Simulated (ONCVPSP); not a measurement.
**Ta (Z = 73): ONCV pseudisation with LDA (Perdew-Wang 92), fully relativistic reference atom.**

Input for ONCVPSP 4.0.1:

```
# ATOM AND REFERENCE CONFIGURATION
# atsym  z   nc   nv     iexc    psfile
  Ta 73.00   12    1  -001012      upf
#
#   n    l    f
    1    0    2.00
    2    0    2.00
    2    1    6.00
    3    0    2.00
    3    1    6.00
    3    2   10.00
    4    0    2.00
    4    1    6.00
    4    2   10.00
    4    3   14.00
    5    0    2.00
    5    1    6.00
    5    2    2.00
#
# PSEUDOPOTENTIAL AND OPTIMIZATION
# lmax
    2
#
#   l,   rc,      ep,       ncon, nbas, qcut
    0    1.60    0.27    4    8    5.30
    1    2.05    0.11    4    8    4.60
    2    2.05    0.00    3    7    7.00
#
# LOCAL POTENTIAL
# lloc, lpopt,  rc(5),   dvloc0
    4    2    1.15    0.00
#
# VANDERBILT-KLEINMAN-BYLANDER PROJECTORs
# l, nproj, debl
    0    1    2.20
    1    1    3.60
    2    2    2.30
#
# MODEL CORE CHARGE
# icmod, fcfact, rcfact
    2    0.20    0.75
#
# LOG DERIVATIVE ANALYSIS
# epsh1, epsh2, depsh
   -3.00    5.00    0.02
#
# OUTPUT GRID
# rlmax, drl
    6.00    0.01
#
# TEST CONFIGURATIONS
# ncnf
    4
# nvcnf
#   n    l    f
    2
    5    2    3.00
    6    0    2.00
#
    2
    5    2    3.00
    6    0    1.00
#
    1
    5    2    3.00
#
    1
    5    2    4.00
#
```

Command:

```bash
oncvpspr.x < Ta.dat > Ta.out
```

Resulting log (shortened: citation, most of the input echo, consistency checks and plot data are left out):

```
ONCVPSP  (Optimized Norm-Conservinng Vanderbilt PSeudopotential)
relativistic version 4.0.1

#   n    l    f        energy (Ha)
    1    0    2.00    -2.4714192D+03
    2    0    2.00    -4.2524294D+02
    2    1    6.00    -3.5992197D+02    -4.0655387D+02
    3    0    2.00    -9.8191673D+01
    3    1    6.00    -7.9837260D+01    -8.9873652D+01
    3    2   10.00    -6.3566315D+01    -6.5754124D+01
    4    0    2.00    -2.0822342D+01
    4    1    6.00    -1.5075856D+01    -1.7395181D+01
    4    2   10.00    -9.0103175D+00    -9.4363690D+00
    4    3   14.00    -1.9205174D+00    -1.9936419D+00
    5    0    2.00    -3.7176859D+00
    5    1    6.00    -2.3836803D+00    -2.7152261D+00
    5    2    2.00    -1.0694872D+00    -1.0999181D+00

Reference configufation results
  iterations    29
  all-electron total energy (Ha)   -1.56148874D+04

Begin loop to  construct optimized pseudo wave functions
and semi-local pseudopoentials for all angular momenta

   Wellstate for l =  0  n =  8 kap= -1
     eigenvalue =   0.2700
     asymptotic potential =   0.7700
     half-point radius =  5.4438

Calculating optimized projector #   1

 for l=   0

    Fraction of norm inside rc  0.029041
    Optimizing pswf for qcut=   5.30 a_B^-1,  ecut=  14.02 Ha

optimize: ERROR ps0norm > uunorm, code will stop
```

The run stopped because the continuity conditions at rc already need more norm inside rc than the all-electron wave has, so norm conservation cannot be met.

The run took about 0.72 s on one core of a shared server CPU.
